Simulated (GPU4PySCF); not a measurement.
Mo(Cp)2(Cl)2 (C10H10Cl2Mo), SMILES [Cl][Mo+2][Cl].c1ccc[cH-]1.c1c[cH-]cc1 (of its parts, which are bonded in the computed structure), neutral, multiplicity 1.

Geometry: B3LYP-D3(BJ)/def2-TZVP. The spin state was assumed, not searched. The isomer is the one that the SMILES or the coordinates give; other isomers of the formula were not compared. The def2 effective core potentials stand for the cores of Mo; spin–orbit coupling is left out.

Level of theory: B3LYP-D3(BJ)/def2-TZVP (GPU4PySCF).

Frequencies are harmonic and unscaled.

A small imaginary wavenumber (i) marks a very flat motion, where grid noise or a shallow saddle decides the sign.

```
mode  ν (cm⁻¹)  IR (km/mol)  moving atoms (share of kinetic energy)
----  --------  -----------  --------------------------------------
1           4i          0.1                          C 75 %, H 23 %
2           35          4.9                 C 61 %, Cl 22 %, H 17 %
3          142          1.2                         Cl 87 %, C 12 %
4          163          0.0                         Cl 73 %, C 25 %
5          171          2.0        C 51 %, Mo 26 %, H 12 %, Cl 11 %
6          198          0.3                         Cl 49 %, C 40 %
7          208         10.9                C 55 %, Cl 22 %, Mo 17 %
8          265         25.1                         Cl 80 %, C 13 %
9          289         16.1                Cl 40 %, C 33 %, Mo 20 %
10         316          7.0                         C 71 %, Cl 22 %
11         318          0.1                          C 76 %, H 14 %
12         340          0.0                          C 83 %, H 16 %
13         364          1.2                         C 52 %, Mo 36 %
14         388          0.0                         Mo 52 %, C 40 %
15         411          0.0                  C 56 %, Mo 30 %, H 8 %
16         597          0.0                          C 80 %, H 20 %
17         600          5.6                          C 85 %, H 15 %
18         609          0.0                          C 81 %, H 18 %
19         610          1.2                          C 88 %, H 11 %
20         809         58.5                          H 81 %, C 19 %
21         813          0.1                          H 77 %, C 23 %
22         831         17.9                          H 89 %, C 11 %
23         833          1.9                          H 83 %, C 17 %
24         848          0.5                          C 82 %, H 18 %
25         848         29.3                          C 78 %, H 22 %
26         851          1.0                          C 86 %, H 14 %
27         855          1.7                          C 86 %, H 14 %
28         890         42.9                          H 79 %, C 21 %
29         898          0.9                          H 82 %, C 18 %
30         933         15.3                          H 86 %, C 14 %
31         963          0.0                          H 79 %, C 21 %
32         966          5.0                          H 80 %, C 20 %
33         972          2.9                          H 86 %, C 14 %
34        1019          0.5                          H 65 %, C 35 %
35        1020          6.2                          H 66 %, C 34 %
36        1029          6.5                          H 68 %, C 32 %
37        1035         14.7                          H 64 %, C 36 %
38        1071          0.0                          H 81 %, C 19 %
39        1084          2.1                          H 81 %, C 19 %
40        1102          2.8                          H 82 %, C 18 %
41        1105          0.1                          H 83 %, C 17 %
42        1139          2.9                          C 86 %, H 13 %
43        1141          2.7                          C 87 %, H 13 %
44        1298          0.0                          H 76 %, C 24 %
45        1301          0.0                          H 77 %, C 23 %
46        1380          0.0                          C 86 %, H 14 %
47        1389          0.1                          C 86 %, H 14 %
48        1397          2.0                          C 84 %, H 16 %
49        1399          4.7                          C 83 %, H 17 %
50        1470          7.5                          C 63 %, H 37 %
51        1471          0.1                          C 64 %, H 36 %
52        1472          6.8                          C 69 %, H 31 %
53        1473         17.1                          C 69 %, H 31 %
54        3257          0.0                           H 92 %, C 8 %
55        3260          0.2                           H 91 %, C 9 %
56        3263          0.1                           H 91 %, C 9 %
57        3263          0.0                           H 91 %, C 9 %
58        3276          0.0                           H 91 %, C 9 %
59        3280          2.5                           H 91 %, C 9 %
60        3280          0.5                           H 91 %, C 9 %
61        3290          1.6                           H 91 %, C 9 %
62        3291          1.1                           H 91 %, C 9 %
63        3295          2.9                           H 91 %, C 9 %
```
